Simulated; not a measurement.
Results of a calculation; reference values are marked as such.
All-electron atom: the californium ion Cf11+ in [Hg] 5f5 6p2.

Level of theory: Dirac Kohn-Sham, PBE, spin-unpolarised, spherical densities, point nucleus; open shells are shared between the two j in proportion to 2j + 1 (a radial shooting solver on a logarithmic mesh with Libxc functionals).

Energy parts (eV):
part                       energy
total                  -900054.76
kinetic                1150065.37
electron-nucleus      -2351671.13
Hartree                 316043.44
exchange-correlation    -14492.44

Orbitals (lengths in bohr, moments of r in powers of bohr; r(90%) holds 90 % of the orbital's charge):
[
 {"orbital": "1s1/2", "occ.": "2", "eigenvalue (eV)": "-135641.5", "r(90%)": "0.0231", "small-component weight": "1.49e-01"},
 {"orbital": "2s1/2", "occ.": "2", "eigenvalue (eV)": "-26109.03", "r(90%)": "0.0813", "small-component weight": "3.55e-02"},
 {"orbital": "2p1/2", "occ.": "2", "eigenvalue (eV)": "-25218.55", "r(90%)": "0.0700", "small-component weight": "3.56e-02"},
 {"orbital": "2p3/2", "occ.": "4", "eigenvalue (eV)": "-19945.27", "r(90%)": "0.0848", "small-component weight": "2.92e-02"},
 {"orbital": "3s1/2", "occ.": "2", "eigenvalue (eV)": "-6859.971", "r(90%)": "0.197", "small-component weight": "1.23e-02"},
 {"orbital": "3p1/2", "occ.": "2", "eigenvalue (eV)": "-6457.826", "r(90%)": "0.190", "small-component weight": "1.22e-02"},
 {"orbital": "3p3/2", "occ.": "4", "eigenvalue (eV)": "-5222.369", "r(90%)": "0.217", "small-component weight": "1.03e-02"},
 {"orbital": "3d3/2", "occ.": "4", "eigenvalue (eV)": "-4607.245", "r(90%)": "0.193", "small-component weight": "1.02e-02"},
 {"orbital": "3d5/2", "occ.": "6", "eigenvalue (eV)": "-4366.674", "r(90%)": "0.201", "small-component weight": "9.79e-03"},
 {"orbital": "4s1/2", "occ.": "2", "eigenvalue (eV)": "-1947.090", "r(90%)": "0.413", "small-component weight": "4.57e-03"},
 {"orbital": "4p1/2", "occ.": "2", "eigenvalue (eV)": "-1763.084", "r(90%)": "0.414", "small-component weight": "4.46e-03"},
 {"orbital": "4p3/2", "occ.": "4", "eigenvalue (eV)": "-1430.468", "r(90%)": "0.467", "small-component weight": "3.74e-03"},
 {"orbital": "4d3/2", "occ.": "4", "eigenvalue (eV)": "-1144.499", "r(90%)": "0.470", "small-component weight": "3.52e-03"},
 {"orbital": "4d5/2", "occ.": "6", "eigenvalue (eV)": "-1084.875", "r(90%)": "0.486", "small-component weight": "3.35e-03"},
 {"orbital": "4f5/2", "occ.": "6", "eigenvalue (eV)": "-708.3506", "r(90%)": "0.481", "small-component weight": "3.01e-03"},
 {"orbital": "4f7/2", "occ.": "8", "eigenvalue (eV)": "-691.9853", "r(90%)": "0.488", "small-component weight": "2.94e-03"},
 {"orbital": "5s1/2", "occ.": "2", "eigenvalue (eV)": "-584.0899", "r(90%)": "0.827", "small-component weight": "1.57e-03"},
 {"orbital": "5p1/2", "occ.": "2", "eigenvalue (eV)": "-509.1131", "r(90%)": "0.859", "small-component weight": "1.47e-03"},
 {"orbital": "5p3/2", "occ.": "4", "eigenvalue (eV)": "-423.1982", "r(90%)": "0.966", "small-component weight": "1.21e-03"},
 {"orbital": "5d3/2", "occ.": "4", "eigenvalue (eV)": "-313.4851", "r(90%)": "1.07", "small-component weight": "1.02e-03"},
 {"orbital": "5d5/2", "occ.": "6", "eigenvalue (eV)": "-300.2711", "r(90%)": "1.10", "small-component weight": "9.66e-04"},
 {"orbital": "5f5/2", "occ.": "2.14286", "eigenvalue (eV)": "-175.8566", "r(90%)": "1.39", "small-component weight": "6.38e-04"},
 {"orbital": "5f7/2", "occ.": "2.85714", "eigenvalue (eV)": "-173.4470", "r(90%)": "1.41", "small-component weight": "6.22e-04"},
 {"orbital": "6s1/2", "occ.": "2", "eigenvalue (eV)": "-218.2788", "r(90%)": "1.63", "small-component weight": "4.95e-04"},
 {"orbital": "6p1/2", "occ.": "0.666667", "eigenvalue (eV)": "-191.7317", "r(90%)": "1.75", "small-component weight": "4.42e-04"},
 {"orbital": "6p3/2", "occ.": "1.33333", "eigenvalue (eV)": "-170.3887", "r(90%)": "1.93", "small-component weight": "3.72e-04"}
]

The highest occupied level is 6p3/2 at -170.39 eV. For comparison, the ionisation energy in NIST's Atomic Spectra Database is 201 eV (theoretical). In exact Kohn-Sham theory the highest level is minus the ionisation energy, but local and semilocal functionals leave it too shallow, through self-interaction and a potential that decays too fast; potentials with the right tail come closer. The density falls to 0.001 e/bohr^3 at r = 2.55 bohr.

Beside tabulated values, note that spin-unpolarised runs miss the spin-polarisation part of the exchange energy of open shells.

Time and hardware: the run behind this took 0.2 s (wall time) on one thread (processor not recorded).
